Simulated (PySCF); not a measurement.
Cards and structures have been mixed up. Pair them.

Structures:
1. `BrC=C1CC1`
2. `[O]=[Mn](=[O])(=[O])[Cl]`
3. `c1cc(nc(Cl)c1)F`
4. `OB(O)F`
5. `[NH3]->[W](<-[C-]#[O+])(<-[C-]#[O+])(<-[C-]#[O+])(<-[C-]#[O+])<-[C-]#[O+]`

Card P (geometry PBE0-D3(BJ)/def2-SVP):
- Rotational constants A, B, C: 0.690, 0.689, 0.585 GHz
- Static isotropic polarisability (CAM-B3LYP/def2-SVPD): 142.4 au
- Vertical ionisation energy (ΔSCF CAM-B3LYP/def2-SVPD): 7.71 eV
- 13C chemical shifts (computed TMS as zero) by class (GIAO KT2/pcSseg-1 (def2-TZVP on W)): 197.3 (1 C), 189.3 (4 C) ppm
- Dipole moment (CAM-B3LYP/def2-SVPD): 6.76 D

Card Q (geometry PBE0-D3(BJ)/def2-SVP):
- Rotational constants A, B, C: 13.751, 1.377, 1.273 GHz
- Static isotropic polarisability (B3LYP/def2-SVPD): 72.5 au
- Vertical ionisation energy (ΔSCF B3LYP/def2-SVPD): 9.09 eV
- HOMO energy (B3LYP/def2-SVPD): -6.85 eV
- 13C chemical shifts (computed TMS as zero) by class (GIAO KT2/pcSseg-2): 130.3 (1 C), 115.4 (1 C), 11.6 (1 C), 7.5 (1 C) ppm
- Lowest triplet excitation (Tamm–Dancoff) (TDA B3LYP/def2-SVPD): 4.06 eV

Card R (geometry PBE0-D3(BJ)/def2-SVP):
* Rotational constants A, B, C: 4.930, 2.547, 2.546 GHz
* Static isotropic polarisability (CAM-B3LYP/def2-SVPD): 56.1 au
* HOMO energy (CAM-B3LYP/def2-SVPD): -11.28 eV
* Lowest singlet excitation (TDDFT CAM-B3LYP/def2-SVPD): 2.37 eV (524 nm, f = 0.000 summed over 2 states within 0.01 eV)
* Strongest line among the 10 lowest singlet transitions (TDDFT CAM-B3LYP/def2-SVPD): S4 at 3.00 eV (413 nm, f = 0.018)
* Lowest triplet excitation (Tamm–Dancoff) (TDA CAM-B3LYP/def2-SVPD): 1.98 eV

Card S (geometry PBE0-D3(BJ)/def2-SVP):
- Rotational constants A, B, C: 3.432, 1.259, 0.921 GHz
- Static isotropic polarisability (CAM-B3LYP/def2-SVPD): 77.5 au
- HOMO energy (CAM-B3LYP/def2-SVPD): -8.89 eV
- 13C chemical shifts (computed TMS as zero) by class (GIAO PBE0/pcSseg-1): 168.7 (1 C), 160.6 (1 C), 147.4 (1 C), 126.4 (1 C), 111.5 (1 C) ppm
- Point group: Cs

Card T (geometry PBE0-D3(BJ)/def2-SVP):
- Rotational constants A, B, C: 10.341, 9.889, 5.055 GHz
- Static isotropic polarisability (CAM-B3LYP/def2-SVPD): 23.5 au
- Vertical ionisation energy (ΔSCF CAM-B3LYP/def2-SVPD): 12.73 eV
- Point group: C2v
- Largest of the computed one-bond spin–spin couplings (means over like bonds) (B3LYP/pcJ-1): 19F–11B -120.6, 17O–1H -86.3 (×2), 17O–11B -21.2 (×2) Hz
- HOMO energy (CAM-B3LYP/def2-SVPD): -11.36 eV
- Isotropic shieldings of nuclei other than C and H, by class (GIAO KT3/pcSseg-2): 84 (1 B), 250 (2 O), 300 (1 F) ppm

Species are written as SMILES; each is one conformer at its optimised geometry, gas phase (atoms past krypton carry core potentials, spin–orbit coupling is left out); the electronic structure was computed with PySCF and density fitting. NMR classes are plain means over equivalent atoms (diastereotopic ones count apart unless rotation or inversion swaps them), as if these changed places fast.

Q: Which card belongs to which structure?

A: P = 5, Q = 1, R = 2, S = 3, T = 4. What ties each card to its structure:
- 1 (card Q), C4H5Br, monoisotopic mass 132.0 u, 5 heavy atoms: 4 C in 4 classes; the least shielded carbon (130.3 ppm) is a fully substituted alkene carbon; an asymmetric top with C = 1.273 GHz; polarisability 72.5 au for 64 electrons. NMR values of atoms bound to Br lack the spin–orbit term that these neighbours bring.
- 2 (card R), ClMnO3, monoisotopic mass 137.9 u, 5 heavy atoms: a prolate symmetric top (constants that symmetry makes equal differ by optimisation noise) with C = 2.546 GHz; polarisability 56.1 au for 66 electrons.
- 3 (card S), C5H3ClFN, monoisotopic mass 131.0 u, 8 heavy atoms: 5 C in 5 classes; the least shielded carbon (168.7 ppm) is an aromatic C–F carbon; an asymmetric top with C = 0.921 GHz; polarisability 77.5 au for 66 electrons.
- 4 (card T), BFH2O2, monoisotopic mass 64.0 u, 4 heavy atoms: point group C2v; an asymmetric top with C = 5.055 GHz, the highest such constant on the cards; polarisability 23.5 au for 32 electrons.
- 5 (card P), C5H3NO5W, monoisotopic mass 341.0 u, 12 heavy atoms: 5 C in 2 classes; the least shielded carbon (197.3 ppm) is a carbon bonded to O and W; a nearly oblate symmetric top with C = 0.585 GHz, the lowest such constant on the cards; polarisability 142.4 au for 154 electrons; dipole 6.76 D. NMR values of atoms bound to W lack the spin–orbit term that these neighbours bring.

Timing: 15 timed runs behind this (inputs of 5 to 15 atoms) took 5 s to 7.4 min of wall time each (median 67 s), on one thread of Arm Neoverse V1 (where recorded). Among them: B3LYP/pcJ-1 indirect spin-spin coupling (6 atoms), 6.8 s; KT3/pcSseg-2 NMR shielding (6 atoms), 9.5 s; PBE0-D3(BJ)/def2-SVP geometry optimisation (5 runs, 5 to 15 atoms), 5 s to 4 min each; KT2/pcSseg-2 NMR shielding (10 atoms), 67 s; TDDFT B3LYP/def2-SVPD (10 atoms), 90 s; TDDFT CAM-B3LYP/def2-SVPD (4 runs, 5 to 15 atoms), 16 s to 7.4 min each. The times give a sense of scale, and aren't a controlled comparison. Some hosts were shared, so the times are rough.
